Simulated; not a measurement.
An input meant for Cu(CNMe)Cl (C2H3ClCuN) (charge 0, singlet; with a point charge).

```yaml
crystal:
  periodic: [false, false, false]
  atoms:
    - {symbol: Cu, position_ang: [-0.006967, 0.010681, -2.657454]}
    - {symbol: C, position_ang: [-0.002361, 0.003319, -0.871764]}
    - {symbol: N, position_ang: [0.000884, -0.001552, 0.303181]}
    - {symbol: C, position_ang: [0.004390, -0.006869, 1.710516]}
    - {symbol: H, position_ang: [0.289241, 0.986061, 2.090564]}
    - {symbol: H, position_ang: [0.724475, -0.751316, 2.083013]}
    - {symbol: H, position_ang: [-0.997768, -0.259583, 2.089069]}
    - {symbol: Cl, position_ang: [-0.011894, 0.019259, -4.747134]}
basis:
  gaussian: {orbitals: cc-pVDZ, point_charges: [{charge: 0.50, position_ang: [4.571, 0.219, 0.348]}]}
magnetization: {spin_polarized: true, initial_magnetization: 1}
hamiltonian: {xc: {name: r2SCANh}, dispersion: d3bjatm}
scf: {omitted_lower_state_checks: [starts]}
output: {forces: true}
```

```sh
$ dft run in.yaml --threads 4 --pin off --events-out ev --progress --plain --max-ram 3916MiB
```

It prints (some lines left out):

```
Error: a molecule whose nuclei and cores have a total charge of 68 cannot have a net charge of 0 together with 1 unpaired electrons
```

(1) What is wrong with this run?

Answers

(1) The number of unpaired electrons doesn't fit the electron count. The input was rejected before any iteration.

Cost: the run behind this (8 atoms in its input) lasted 0.05 s of wall time on 4 threads of Arm Neoverse V1. The host was shared, and the program was a development build.
